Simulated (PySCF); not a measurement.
Several molecules and their computed UV-vis stick spectra, shuffled. Level of theory: PySCF 2.14.0, density-fitted response routines, TDDFT CAM-B3LYP/def2-SVPD, vertical, gas phase, core orbitals frozen in the response. Geometries: GFN2-xTB; one conformer of each isolated species. Triplets are in the Tamm–Dancoff approximation. Ions are computed without counter-ions or solvent.

A. `CC(F)(F)[SiH2]S`
B. `FP([SiH3])[SiH3]`
C. `COCc1ccoc1`
D. `CCCC[NH2+]C`

Lowest singlet levels (six at most, fewer where fewer were computed) with oscillator strengths:

1. 4.35 eV (f 0.009); 5.80 eV (f 0.001); 6.23 eV (f 0.054); 6.39 eV (f 0.188); 6.55 eV (f 0.006); 7.12 eV (f 0.018); T1 3.53 eV
2. 6.27 eV (f 0.140); 6.63 eV (f 0.004); 6.86 eV (f 0.005); 7.21 eV (f 0.030); 7.26 eV (f 0.007); 7.46 eV (f 0.045); T1 4.08 eV
3. 8.66 eV (f 0.005); 8.90 eV (f 0.010); 9.06 eV (f 0.016); 9.60 eV (f 0.015); 9.77 eV (f 0.023); 9.82 eV (f 0.050); T1 8.48 eV
4. 6.23 eV (f 0.014); 6.44 eV (f 0.016); 7.02 eV (f 0.018); 7.60 eV (f 0.026); 7.76 eV (f 0.004); 7.91 eV (f 0.039); T1 5.77 eV

Task: Which spectrum belongs to which structure?

Result: 1 = B, 2 = C, 3 = D, 4 = A.
- A: S1 at 6.23 eV, HOMO→LUMO (78%), HOMO→LUMO+2 (11%); Löwdin shares by element: HOMO sulfur 71%, silicon 10%, hydrogen 6% or more; LUMO sulfur 39%, silicon 23%, hydrogen 19% or more (atoms not listed hold the other 19%); HOMO -9.02 and LUMO 0.63 eV.
- B: S1 at 4.35 eV, HOMO→LUMO (98%); Löwdin shares by element: HOMO phosphorus 58%, silicon 21%, fluorine 13%; LUMO phosphorus 42%, silicon 31%, fluorine 13%; HOMO -8.41 and LUMO -0.19 eV; point group Cs.
- C: S1 at 6.27 eV, HOMO→LUMO (97%); Löwdin shares by element: HOMO carbon 83% or more (atoms not listed hold the other 17%); LUMO carbon 49% or more, oxygen 20% or more (atoms not listed hold the other 32%); HOMO -8.07 and LUMO 1.17 eV.
- D: S1 at 8.66 eV, HOMO→LUMO (91%); Löwdin shares by element: HOMO carbon 55% or more, hydrogen 12% or more (atoms not listed hold the other 32%); LUMO hydrogen 23% or more, carbon 21% or more, nitrogen 14% (atoms not listed hold the other 43%); HOMO -14.86 and LUMO -3.49 eV.
A and C have S1 within 0.04 eV of each other; their strongest listed levels stand at 7.91 eV (f 0.039) and 6.27 eV (f 0.140).

Time and hardware: 4 timed runs behind this (TDDFT CAM-B3LYP/def2-SVPD; inputs of 10 to 20 atoms) took 42 to 73 s of wall time each, on one thread of Arm Neoverse N1 or Intel Xeon Platinum 8259CL (where recorded). Some hosts were shared with other jobs.
